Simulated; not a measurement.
I2+, 51 electrons, occupied as [Kr] 4d8 5s2 5p3 6p2 (not the ground configuration). Calculated with a radial shooting solver on a logarithmic mesh with Libxc functionals: scalar-relativistic Kohn-Sham, PBE, spin-polarised, spherical densities, point nucleus; open shells are filled with parallel spins first (spin-orbit coupling, left out, can overturn this in heavy ions).

X-ray form factor f0, the Fourier transform of the density (f0(0) = 51):

| sin(theta)/lambda (1/angstrom) | f0 (electrons) |
|---|---|
| 0.05 | 49.734 |
| 0.1 | 46.993 |
| 0.15 | 44.180 |
| 0.2 | 41.522 |
| 0.25 | 38.868 |
| 0.3 | 36.274 |
| 0.4 | 31.718 |
| 0.5 | 28.020 |
| 0.6 | 24.936 |
| 0.8 | 20.310 |
| 1 | 17.279 |
| 1.25 | 14.501 |
| 1.5 | 12.066 |
| 2 | 8.215 |

Timing: the run behind this took 0.3 s of wall time on one thread (processor not recorded).
